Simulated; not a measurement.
Reactions of C$_{3}$H$_{8}$Cl$_{2}$FHfN, SMILES `CC(C)[NH][Hf]([F])([Cl])[Cl]`.

Computed with an electronic-structure code on PBE0-D4/def2-TZVP structures; ΔE is electronic, products minus reactants. CCSD(T)/CBS is the MP2 limit (def2-TZVPP, def2-QZVPP) plus CCSD(T) − MP2 in def2-TZVPP, frozen cores. This one scheme is used for every species. DFT in def2-TZVPP. B3LYP here is the variant with VWN-RPA as its local correlation; programs differ in this. def2 core potentials past Kr. For Hf, In, Sn, Zr outer-core shells are correlated without core-valence functions, which leaves a few kJ/mol of doubt a bond. One conformer a species, not always the lowest.

```tsv
reaction	B3LYP-D4 (kJ/mol)	r2SCAN-D4 (kJ/mol)	HF/CBS(def2) (kJ/mol)	CCSD(T)/CBS(def2) (kJ/mol)
`CC(C)[NH][Hf]([F])([Cl])[Cl]` + NH₃ → `[NH2][Hf]([F])([Cl])[Cl]` + `CC(C)N`	8	8	-8	12
`CC(C)[NH][Hf]([F])([Cl])[Cl]` + dimethylamine → `C[N](C)[Hf]([F])([Cl])[Cl]` + `CC(C)N`	-4	-5	-1	-4
`CC(C)[NH][Hf]([F])([Cl])[Cl]` + acetylene → `C#[C][Hf]([F])([Cl])[Cl]` + `CC(C)N`	50	48	34	52
`CC(C)[NH][Hf]([F])([Cl])[Cl]` + `CC(C)[NH][InH][F]` → `CC(C)[NH][Hf]([Cl])([Cl])[NH]C(C)C` + `[F][InH][F]`	64	67	70	67
`CC(C)[NH][Hf]([F])([Cl])[Cl]` + `[OH][Sn][SH]` → `CC(C)[O][Sn][SH]` + `[NH2][Hf]([F])([Cl])[Cl]`	3	8	4	11
`CC(C)[NH][Hf]([F])([Cl])[Cl]` + `C[N](C)[Zr]([F])([F])[F]` → `C[N](C)[Hf]([F])([Cl])[Cl]` + `CC(C)[NH][Zr]([F])([F])[F]`	-5	-6	-3	-7
`CC(C)[NH][Hf]([F])([Cl])[Cl]` + H₂O → `[OH][Hf]([F])([Cl])[Cl]` + `CC(C)N`	-60	-61	-83	-53
`CC(C)[NH][Hf]([F])([Cl])[Cl]` + `OB(O)Cl` → `CC(C)OB(O)Cl` + `[NH2][Hf]([F])([Cl])[Cl]`	5	7	-4	12
`CC(C)[NH][Hf]([F])([Cl])[Cl]` + `CC(C)N` → `CC(C)[NH][Hf]([Cl])([Cl])[NH]C(C)C` + H–F	111	116	142	100
`CC(C)[NH][Hf]([F])([Cl])[Cl]` → `[NH2][Hf]([F])([Cl])[Cl]` + propene	73	86	43	84
```

Largest T1 diagnostic: 0.017, for `[F][InH][F]`.

Wall-clock times of runs on species here (2 to 27 atoms): PBE0-D4/def2-TZVPP single point (21 runs), 0.15 to 10 s each on 2 to 11 threads, plus one NVIDIA H100 GPU for 8 of the runs; PBE0-D4/def2-TZVP vibrational analysis (16 runs), 0.8 s to 4 min each on 2 to 4 threads, plus one NVIDIA H100 GPU for 3 of the runs. They ran on various AMD EPYC, Arm Neoverse and Intel Xeon processors (where recorded). Some hosts and some GPUs were shared with other jobs. The program was a development build.
